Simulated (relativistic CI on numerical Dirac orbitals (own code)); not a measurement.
Radial Dirac CI calculation of Ir63+.

Command:

```sh
python run_levels.py task.json out
```

Input:

```
atom Ir  Z=77  charge=63  electrons=14
nucleus A=193  rms_radius_fm=5.4032
hamiltonian dirac-coulomb  breit=on  qed=on  c_scale=1.25
orbitals kli  potential=per-configuration
slater_scale 1
correlation none
mixing on
grid step=0.0125 r_max=2.2
scf mixing=0.1 start=green max_iterations=150 tolerance=0.0001 node_fill=0.05
configurations
  [Ne] 3s2 3p2
  [Ne] 3s2 3p 3d
  [Ne] 3s 3p3
  [Ne] 3s2 3d2
  [Ne] 3p4
end
```

Output:

```
SCF 1: [Ne] 3s2 3p2
 iter      energy (Ha)   residual   last orbital (Ha)
    1    -12770.740342   4.74e+00   -303.62059
    2    -12776.819437   4.27e+00   -297.82557
    3    -12802.558865   8.06e-02   -250.24332
    4    -12802.566945   4.46e-02   -250.43707
    5    -12802.568976   4.79e-04   -250.03332
    6    -12802.568951   2.26e-04   -250.03738
    7    -12802.568963   1.31e-05   -250.03820
SCF 2: [Ne] 3s2 3p 3d
 iter      energy (Ha)   residual   last orbital (Ha)
    1    -12756.414730   4.76e+00   -299.02775
    2    -12762.684717   4.29e+00   -292.49667
    3    -12789.234583   8.50e-02   -239.24491
    4    -12789.248172   3.93e-02   -239.56470
    5    -12789.249232   5.85e-04   -239.00667
    6    -12789.249189   8.68e-04   -239.01623
    7    -12789.249251   3.53e-06   -239.01627
SCF 3: [Ne] 3s 3p3
 iter      energy (Ha)   residual   last orbital (Ha)
    1    -12757.158317   4.77e+00   -303.62059
    2    -12763.401819   4.30e+00   -297.77392
    3    -12789.800032   7.97e-02   -249.82763
    4    -12789.808336   4.59e-02   -250.01323
    5    -12789.811619   3.98e-04   -249.60841
    6    -12789.811601   1.92e-04   -249.61158
    7    -12789.811609   3.24e-06   -249.61176
SCF 4: [Ne] 3s2 3d2
 iter      energy (Ha)   residual   last orbital (Ha)
    1    -12741.681282   4.80e+00   -299.02775
    2    -12748.153729   4.32e+00   -292.42691
    3    -12775.562813   8.58e-02   -238.67873
    4    -12775.576402   4.52e-02   -238.94563
    5    -12775.580781   8.19e-04   -238.44452
    6    -12775.580779   9.65e-04   -238.45434
    7    -12775.580851   3.45e-06   -238.45592
SCF 5: [Ne] 3p4
 iter      energy (Ha)   residual   last orbital (Ha)
    1    -12742.619314   4.81e+00   -303.62059
    2    -12749.040671   4.33e+00   -297.72239
    3    -12776.158812   8.21e-02   -249.39327
    4    -12776.168972   4.40e-02   -249.61199
    5    -12776.172673   4.79e-04   -249.18275
    6    -12776.172665   2.81e-04   -249.18462
    7    -12776.172662   7.62e-06   -249.18717
orbital energies (Ha): 1s -2887.8113  2s -648.1618  2p1/2 -631.7922  2p3/2 -595.6437  3s -265.7588  3p1/2 -259.6585  3p3/2 -250.0382
configuration averages (Ha): Dirac-Coulomb, Breit, QED
  3s2 3p2                     -12802.568963    9.815215   10.274871
  3s2 3p 3d                   -12789.249251    9.704961   10.249480
  3s 3p3                      -12789.811609    9.855027   10.146807
  3s2 3d2                     -12775.580851    9.599883   10.224125
  3p4                         -12776.172662    9.899662   10.018881
levels: no., configuration, term, J, E (cm-1), weight
   1 3s2 3p2                3P   0                0.0  0.69
   2 3s2 3p2                3P   1          1982925.6  1.00
   3 3s2 3p2                1D   2          2066175.7  0.64
   4 3s 3p3                 3P*  2          3298640.6  0.45
   5 3s 3p3                 3D*  1          3553334.7  0.32
   6 3s2 3p 3d              3F*  2          3810859.5  0.75
   7 3s2 3p2                3P   2          4095284.7  0.63
   8 3s2 3p 3d              3D*  1          4169992.4  0.46
   9 3s2 3p2                1S   0          4243971.1  0.68
  10 3s2 3p 3d              3P*  2          4463993.6  0.43
  11 3s2 3p 3d              3F*  3          4469646.7  0.53
  12 3s 3p3                 3D*  2          5223235.4  0.50
  13 3s 3p3                 3D*  3          5373963.3  0.93
  14 3s 3p3                 3P*  0          5482543.5  0.89
lowest total energy -12795.029983 Ha
end: converged
```

Against the reference input this run has: SCF tolerance 0.0001, speed of light × 1.25, SCF mixing 0.1. The reference run ends at -13183.327099 Ha with Breit and QED terms. With a changed speed of light or nuclear radius the levels are not those of the real ion, and the QED model is not rescaled.

Run time about 0.095 s of CPU on one thread of Neoverse-V2 (shared host).
